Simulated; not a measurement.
The same ligand exchange along the group C, Si, Ge.

Calculated with an electronic-structure code (gas phase, PBE0-D4/def2-TZVP geometries, no zero-point term in ΔE). CBS: MP2 limit from def2 TZ/QZ plus the TZ coupled-cluster correction, frozen cores. This one scheme is used for every species. Functionals use def2-TZVPP. For Br, Ge outer-core shells are correlated without core-valence functions, which leaves a few kJ/mol of doubt a bond. Scalar relativity is left out up to krypton. Close contacts that the SMILES don't draw, and that count in the energies: Br···B 2.32 Å in `BCBr`.

```csv
reaction,ωB97M-V (kJ/mol),CCSD(T)/CBS(def2) (kJ/mol)
`BCCl` + HBr → `BCBr` + HCl,-26,-31
`B[SiH2]Cl` + HBr → `B[SiH2]Br` + HCl,2,-1
`[BH2][GeH2][Cl]` + HBr → `[BH2][GeH2][Br]` + HCl,-9,-11
```

Largest T1 diagnostic: 0.011, for `[BH2][GeH2][Cl]`.

Wall-clock times of runs on species here: PBE0-D4/def2-TZVP vibrational analysis (8 runs), 1.5 s to 2.1 min each. They ran on 2 threads of various AMD EPYC and Arm Neoverse processors (where recorded). Some shared hosts; development build.
